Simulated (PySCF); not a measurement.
Ligand exchange on a metal centre used in film growth or etching (W Cl-NH2). Gas-phase values, no solvent. One relaxed conformer stands for each flexible species; it need not be the lowest.

Computed with TPSSh-D3(BJ)/def2-TZVP // r2SCAN-D4/def2-SVP in PySCF. All candidates: neutral, multiplicity 1. 

| Item | Result |
|---|---|
| LUMO | -2.98 eV |
| HOMO–LUMO gap | 3.64 eV |
| HOMO | -6.62 eV |

Task: Which member has these values?
(A) [W(Cl)6]
(B) [W(Cl)3(NH2)3]
(C) [W(Cl)4(NH2)2]
(D) [W(Cl)2(NH2)4]

Result: D, [W(Cl)2(NH2)4]. The others give [W(Cl)6]: -5.59 eV, 2.91 eV, -8.51 eV; [W(Cl)4(NH2)2]: -4.75 eV, 2.81 eV, -7.56 eV; [W(Cl)3(NH2)3]: -3.70 eV, 3.61 eV, -7.31 eV
